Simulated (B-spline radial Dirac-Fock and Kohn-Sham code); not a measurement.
Subshell cross sections of Pa⁵⁺, photon energy 3280 eV

System: the Pa⁵⁺ ion, configuration 1s2 2s2 2p6 3s2 3p6 3d10 4s2 4p6 4d10 4f14 5s2 5p6 5d10 6s2 6p6.

Method: a relativistic central-field model (Hartree-Slater potential of the initial state, Latter tail, multipole expansion of the photon field, Dirac-Fock thresholds). Computed with a radial finite-basis atomic code. The asymmetry parameter β is from the dipole term alone. Kinetic energies are from the vacuum level.

```tsv
subshell	electrons	binding (eV)	kinetic (eV)	σ (kb)	β
4s	2	1456.9	1823.1	10.2	1.74
4p1/2	2	1294.2	1985.8	12.4	1.57
4p3/2	4	1077.1	2202.9	32.6	1.54
4d3/2	4	816.6	2463.4	38.7	1.30
4d5/2	6	776.5	2503.5	?	?
4f5/2	6	432.4	2847.6	23.9	1.07
4f7/2	8	422.5	2857.5	29.8	1.05
5s	2	376.7	2903.3	2.92	1.78
5p1/2	2	311.8	2968.2	3.30	1.69
5p3/2	4	261.4	3018.6	7.89	1.64
5d3/2	4	162.3	3117.7	7.23	1.40
5d5/2	6	154.7	3125.3	9.96	1.41
6s	2	105.2	3174.8	0.683	1.79
6p1/2	2	82.85	3197.1	0.695	1.71
6p3/2	4	72.53	3207.5	1.61	1.66
```

Q: What are σ and β for 4d5/2?

A: σ = 53.9 kb, the largest of all subshells and 23 % of the total, and β = 1.35.

Run: 6.5 s of CPU time on 1 thread of AMD EPYC 7R43 64-Core Processor (shared host), peak memory 0.45 GiB.
